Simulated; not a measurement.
Cost and result for the atomization energy of `Cl[SiH2][SiH]1CC1` (12 atoms, 12 bonds).

```json
{"atom": "Cl1", "x (Å)": "2.217", "y (Å)": "0.780", "z (Å)": "-1.470"}
{"atom": "Si2", "x (Å)": "1.123", "y (Å)": "-0.972", "z (Å)": "-1.471"}
{"atom": "Si3", "x (Å)": "-0.546", "y (Å)": "-0.675", "z (Å)": "0.107"}
{"atom": "C4", "x (Å)": "-1.102", "y (Å)": "1.072", "z (Å)": "0.423"}
{"atom": "C5", "x (Å)": "-0.182", "y (Å)": "0.500", "z (Å)": "1.502"}
{"atom": "H6", "x (Å)": "2.050", "y (Å)": "-2.085", "z (Å)": "-1.146"}
{"atom": "H7", "x (Å)": "0.602", "y (Å)": "-1.180", "z (Å)": "-2.846"}
{"atom": "H8", "x (Å)": "-1.512", "y (Å)": "-1.772", "z (Å)": "0.349"}
{"atom": "H9", "x (Å)": "-0.692", "y (Å)": "1.866", "z (Å)": "-0.192"}
{"atom": "H10", "x (Å)": "-2.138", "y (Å)": "1.235", "z (Å)": "0.700"}
{"atom": "H11", "x (Å)": "0.810", "y (Å)": "0.932", "z (Å)": "1.572"}
{"atom": "H12", "x (Å)": "-0.631", "y (Å)": "0.298", "z (Å)": "2.470"}
```

The species carries charge 0 and has multiplicity 1. The geometry is a stationary point of PBE0-D4/def2-TZVP. It is one conformer, not always the lowest. Program: an electronic-structure code. All runs use 4 threads of an Intel Xeon 6975P-C on a shared host. Times are those of one run each, without the atoms' runs, and a repeat can differ threefold. Electronic energies, without spin–orbit coupling; frozen cores. CCSD(T)/CBS adds CCSD(T) − MP2 in def2-TZVPP to the MP2 limit, and its time is that of the two runs behind it. T1 = 0.011. B3LYP takes the VWN-RPA correlation (the form of Gaussian; ORCA's B3LYP/G).

CCSD(T)/CBS is a level of theory with its own doubt, some kJ/mol a heavy atom from the limit and from the frozen cores, so smaller differences don't rank the functionals.

```json
{"level": "PBE-D4/def2-TZVPP (with forces)", "functions": "286", "wall time": "1.8 s", "atomization (kJ/mol)": "4204.6", "difference from CCSD(T)/CBS": "46.6", "per bond": "3.9"}
{"level": "PBE0-D4/def2-TZVPP", "functions": "286", "wall time": "2.2 s", "atomization (kJ/mol)": "4170.9", "difference from CCSD(T)/CBS": "12.9", "per bond": "1.1"}
{"level": "r2SCAN-D4/def2-TZVPP (with forces)", "functions": "286", "wall time": "2.8 s", "atomization (kJ/mol)": "4179.9", "difference from CCSD(T)/CBS": "21.9", "per bond": "1.8"}
{"level": "B3LYP-D4/def2-TZVPP (with forces)", "functions": "286", "wall time": "3.6 s", "atomization (kJ/mol)": "4143.1", "difference from CCSD(T)/CBS": "-14.9", "per bond": "-1.2"}
{"level": "B2PLYP/def2-TZVPP", "functions": "286", "wall time": "3.9 s", "atomization (kJ/mol)": "4095.4", "difference from CCSD(T)/CBS": "-62.6", "per bond": "-5.2"}
{"level": "ωB97X-V/def2-TZVPP", "functions": "286", "wall time": "4.8 s", "atomization (kJ/mol)": "4185.1", "difference from CCSD(T)/CBS": "27.1", "per bond": "2.3"}
{"level": "ωB97M-V/def2-TZVPP (with forces)", "functions": "286", "wall time": "7.5 s", "atomization (kJ/mol)": "4170.3", "difference from CCSD(T)/CBS": "12.3", "per bond": "1.0"}
{"level": "MP2/def2-QZVPP", "functions": "534", "wall time": "17 s", "atomization (kJ/mol)": "4153.8", "difference from CCSD(T)/CBS": "-4.2", "per bond": "-0.4"}
{"level": "CCSD(T)/def2-TZVPP", "functions": "286", "wall time": "53 s", "atomization (kJ/mol)": "4049.7", "difference from CCSD(T)/CBS": "-108.3", "per bond": "-9.0"}
{"level": "CCSD(T)/CBS(def2)", "functions": "–", "wall time": "69 s", "atomization (kJ/mol)": "4158.0", "difference from CCSD(T)/CBS": "0.0", "per bond": "0.0"}
```

From PBE to PBE0 (25 % exact exchange), in def2-TZVPP and without D4, the atomization energy moves by −29.3 kJ/mol: exact exchange takes away binding that semilocal exchange gives to molecules. The D4 term adds +49.8 kJ/mol with B3LYP and +26.4 kJ/mol with PBE0; it sums over pairs of atoms, weighted by their polarisabilities, and B3LYP, whose exchange is more repulsive, gets the larger term. In def2-TZVPP, CCSD(T) changes the Hartree–Fock value by +938.0 kJ/mol (the triples alone add +56.9 kJ/mol) and MP2 changes it by +978.0 kJ/mol; breaking electron pairs costs correlation energy, which Hartree–Fock lacks.
